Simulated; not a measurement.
Problem. All-electron atom: Rg in [Rn] 5f14 6d10 7s1 (a chosen configuration; the ground configuration is not known). Calculated with a radial shooting solver on a logarithmic mesh with Libxc functionals: scalar-relativistic Kohn-Sham, PBE, spin-polarised, spherical densities, finite nucleus; open shells are filled with parallel spins first (spin-orbit coupling, left out, can overturn this in heavy ions); Fermi nuclear charge, rms radius 6.05 fm (estimated from 0.836 A^(1/3) + 0.57 fm). Some entries of the table are withheld. Estimate them.

orbital,occ.,eigenvalue (hartree),<r> (bohr)
1s up,1,-6889.774,0.009982
1s down,1,-6889.773,0.009982
2s up,1,-1396.001,0.04190
2s down,1,-1396.000,0.04190
2p up,3,-1055.894,0.04205
2p down,3,-1055.894,0.04205
3s up,1,-372.9267,0.1093
3s down,1,-372.9264,0.1093
3p up,3,-282.0646,0.1187
3p down,3,-282.0643,0.1187
3d up,5,-225.7567,0.1095
3d down,5,-225.7565,0.1095
4s up,1,-105.6953,0.2332
4s down,1,-105.6950,0.2332
4p up,3,-76.28424,0.2612
4p down,3,-76.28383,0.2612
4d up,5,-54.85392,0.2697
4d down,5,-54.85348,0.2697
4f up,7,-34.80360,0.2564
4f down,7,-34.80318,0.2564
5s up,1,-26.92834,0.4614
5s down,1,-26.92787,0.4614
5p up,3,-17.17834,0.5331
5p down,3,-17.17775,0.5331
5d up,5,-9.42091,0.6027
5d down,5,-9.42002,0.6026
6s up,1,-4.62347,0.9509
6s down,1,-4.62253,0.9508
5f up,7,-2.31960,0.7300
5f down,7,-2.31853,0.7299
6p up,3,-2.06263,(1)
6p down,3,-2.06000,(2)
7s up,1,-0.31639,(3)
7s down,0,-0.29336,(4)
6d up,5,-0.24024,1.867
6d down,5,-0.22607,1.853

Solution. 
(1) 6p up <r> (bohr): 1.200
(2) 6p down <r> (bohr): 1.198
(3) 7s up <r> (bohr): 2.569
(4) 7s down <r> (bohr): 2.582

Timing: the calculation behind this needed 0.47 s on one thread (processor not recorded).
